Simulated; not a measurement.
Pulling the pair apart

The pair of CH$_{3}$I (SMILES CI, atoms 1–5) and C$_{3}$H$_{6}$ (SMILES C1CC1, atoms 6–14), both closed shells, in one local arrangement (a lower one may exist), relaxed at PBE0-D4/def2-TZVP:

```
atom    x (Å)    y (Å)    z (Å)
  C1  -0.2054  -0.0860  -2.6058
  I2  -0.2481   2.0144  -2.2589
  H3  -0.1217  -0.5699  -1.6370
  H4  -1.1305  -0.3543  -3.1064
  H5   0.6557  -0.2972  -3.2320
  C6   0.1704   0.3049   2.1962
  C7   0.8367  -0.2539   0.9787
  C8  -0.6572  -0.2925   1.1022
  H9   0.2613  -0.2446   3.1248
 H10   0.1522   1.3812   2.3119
 H11   1.3804  -1.1853   1.0788
 H12   1.2696   0.4491   0.2771
 H13  -1.2348   0.3843   0.4839
 H14  -1.1286  -1.2501   1.2864
```

C$_{3}$H$_{6}$ is shifted rigidly along the line between the mean atom positions of the two fragments (negative: closer). Counterpoise interaction energies in kJ/mol. Basis: def2-TZVPPD; cores frozen in the correlated methods. Filled d shells of the heavier atoms are correlated. Core potentials replace the inner electrons of the atoms past krypton. The def2 sets are not built for correlating such inner shells, so the correlated values are less sure here.

| shift (Å) | MP2 | PBE0-D4 | HF |
| --- | --- | --- | --- |
| -0.41 | -5.9 | -5.3 | 20.7 |
| 0.00 | -11.0 | -10.8 | 3.8 |
| 0.20 | -10.3 | -10.3 | 0.9 |
| 1.02 | -5.0 | -5.2 | -1.2 |
| 4.10 | -0.3 | -0.1 | -0.2 |

At the largest shift the D4 term itself is slightly repulsive (PBE0-D4 +0.5 meV): a quirk of that model, not of the functional.

Question: What does CCSD(T) give at these shifts? (To be estimated.)

Answer: The calculation gives: -2.8, -9.4, -9.1, -4.5, -0.3 kJ/mol. For zero shift, CCSD(T) at an estimated basis limit (MP2 extrapolated from triple and quadruple zeta, plus CCSD(T) − MP2 in triple zeta) gives -11.0 kJ/mol. These are counterpoise interaction energies, counted from the two frozen fragments.

T1 diagnostic: at most 0.009.

For scale, one of the runs: CCSD(T)/def2-TZVPPD, 360 basis functions (an equivalent command: `dft run in.yaml --threads 3 --backend cuda`). The run took 32 s on 3 CPU threads and a share of one NVIDIA H100 (shared host), with 0.87 GiB of host memory at its peak.
